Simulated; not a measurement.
The numbers below are computed, except where a source is named.
All-electron atom: Pa72+ in [Ar] 3d1 (the NIST ground configuration).

Level of theory: scalar-relativistic Kohn-Sham, LDA (Slater exchange, VWN5 correlation), spin-polarised, spherical densities, finite nucleus; open shells are filled with parallel spins first (spin-orbit coupling, left out, can overturn this in heavy ions); Fermi nuclear charge, rms radius 5.6995 fm (a radial shooting solver on a logarithmic mesh with Libxc functionals).

Energy parts (eV):
| part | energy |
|---|---|
| total | -572895.88 |
| kinetic | 694073.94 |
| electron-nucleus | -1317041.12 |
| Hartree | 56220.52 |
| exchange-correlation | -6149.22 |

Orbitals (lengths in bohr, moments of r in powers of bohr; r(max) is where P^2 peaks):
| orbital | occ. | eigenvalue (eV) | r(max) |
|---|---|---|---|
| 1s up | 1 | -118839.7 | 0.008297 |
| 1s down | 1 | -118839.4 | 0.008297 |
| 2s up | 1 | -26892.65 | 0.04901 |
| 2s down | 1 | -26885.34 | 0.04901 |
| 2p up | 3 | -23440.95 | 0.04167 |
| 2p down | 3 | -23434.65 | 0.04166 |
| 3s up | 1 | -10478.38 | 0.1345 |
| 3s down | 1 | -10469.39 | 0.1345 |
| 3p up | 3 | -9488.907 | 0.1353 |
| 3p down | 3 | -9480.124 | 0.1354 |
| 3d up | 1 | -8767.309 | 0.1085 |
| 3d down | 0 | -8756.346 | 0.1085 |
| 4s up | 0 | -5466.368 | 0.2716 |
| 4s down | 0 | -5463.077 | 0.2717 |
| 4p up | 0 | -5072.388 | 0.2802 |
| 4p down | 0 | -5069.233 | 0.2804 |

The highest occupied level is 3d up at -8767.3 eV. The density falls to 0.001 e/bohr^3 at r = 0.47 bohr. Spin moment in Bohr magnetons: 1.

Time and hardware: the calculation behind this took 0.13 s of wall time on one thread (processor not recorded).
